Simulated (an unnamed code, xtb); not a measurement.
Two isomers of C4H8N2Si2

Structure a is `C=C1C[SiH2]N[Si@@H]1C#N`, a singlet and structure b is `C=C[C@@H]1[SiH2]N[Si@H]1C#N`, a singlet. Both are isolated molecules in the gas phase, relaxed with r2SCAN-D4/def2-SVP; the shapes shown needn't be the lowest conformers.

a (Å):

```xyz
16

C     0.5068   -1.8891    0.4003
C    -0.2851   -0.8248    0.1857
C    -0.7634    0.1203    1.2698
C    -1.4968   -2.0686   -2.3338
N    -2.5503    0.3125   -0.8328
N    -1.7176   -3.0736   -2.8814
Si   -2.6000    0.4569    0.9179
Si   -1.1298   -0.4612   -1.4519
H     0.9055   -2.1177    1.3971
H     0.7767   -2.5792   -0.4069
H    -0.5547   -0.2703    2.2800
H    -0.2473    1.0963    1.1811
H    -3.0433    1.8201    1.3391
H    -3.4934   -0.5461    1.5756
H    -3.3166    0.6192   -1.4258
H    -0.3822    0.3496   -2.4547
```

b (Å):

| atom | x (Å) | y (Å) | z (Å) |
| --- | --- | --- | --- |
| C | -0.0260 | 1.7536 | -0.5542 |
| C | -0.0759 | 0.4553 | -0.2238 |
| C | -0.6780 | -0.6274 | -1.0528 |
| C | 0.5584 | -2.5457 | -3.2073 |
| N | -0.8847 | -3.1622 | -0.6452 |
| N | 0.6617 | -2.7509 | -4.3503 |
| Si | -1.9390 | -1.8189 | -0.2256 |
| Si | 0.3497 | -2.1956 | -1.3856 |
| H | -0.4395 | 2.1192 | -1.5007 |
| H | 0.4311 | 2.4897 | 0.1127 |
| H | 0.3559 | 0.1462 | 0.7396 |
| H | -1.0832 | -0.2237 | -1.9985 |
| H | -3.2889 | -1.8553 | -0.8645 |
| H | -2.1108 | -1.5936 | 1.2416 |
| H | -0.9791 | -4.1646 | -0.5212 |
| H | 1.7182 | -2.2640 | -0.8049 |

Runs give these differences E(b) − E(a): GFN2-xTB +15.1 kcal/mol; HF/STO-3G +23.0 kcal/mol (at GFN2-xTB geometries); r2SCAN-D4/def2-SVP//GFN2-xTB +12.5 kcal/mol.

Q: Estimate E(b) − E(a) at the level CCSD(T)/def2-SVP + ΔMP2/def2-TZVPP.

A: Calculated at CCSD(T)/def2-SVP + ΔMP2/def2-TZVPP: E(b) − E(a) = +10.4 kcal/mol, so structure a lies lower.

How the difference moves with the method:

```
                             level            geometry  E(b) − E(a) (kcal/mol)  departure from the last row (kcal/mol)  job, with rough time for the two
                          GFN2-xTB            GFN2-xTB                     +15.1                                    +4.7                      optimisation
                         HF/STO-3G            GFN2-xTB                     +23.0                                   +12.6              single point, 0.56 s
      r2SCAN-D4/def2-SVP//GFN2-xTB            GFN2-xTB                     +12.5                                    +2.1               single point, 6.3 s
                r2SCAN-D4/def2-SVP  r2SCAN-D4/def2-SVP                     +10.6                                    +0.3                optimisation, 71 s
                       HF/def2-SVP  r2SCAN-D4/def2-SVP                     +11.8                                    +1.4           part of the CCSD(T) run
                      MP2/def2-SVP  r2SCAN-D4/def2-SVP                     +10.9                                    +0.6           part of the CCSD(T) run
                  CCSD(T)/def2-SVP  r2SCAN-D4/def2-SVP                     +11.0                                    +0.7                      single point
CCSD(T)/def2-SVP + ΔMP2/def2-TZVPP  r2SCAN-D4/def2-SVP                     +10.4                                                     single point, 2.3 min
```

As drawn, both hold the same kinds of bond in the same numbers. Structure a has a 5-membered ring, b a 4-membered ring.

None of the levels shown reverses the order. The largest departure from CCSD(T)/def2-SVP + ΔMP2/def2-TZVPP is that of HF/STO-3G, 12.6 kcal/mol. The last row adds to CCSD(T) the change of the MP2 difference between the two basis sets, here −0.7 kcal/mol.

With thermal terms from frequencies at re-optimised GFN2-xTB minima (ideal gas, soft modes damped towards free rotors, one conformer each, 298.15 K, 1 atm): the zero-point term adds −0.4 kcal/mol; ΔH is +10.2 and ΔG +9.6 kcal/mol.

The correlated steps freeze 16 core orbitals. Programs: unnamed code, xtb 6.7.1; the last row on 4 threads of Arm Neoverse V1 on a shared host.
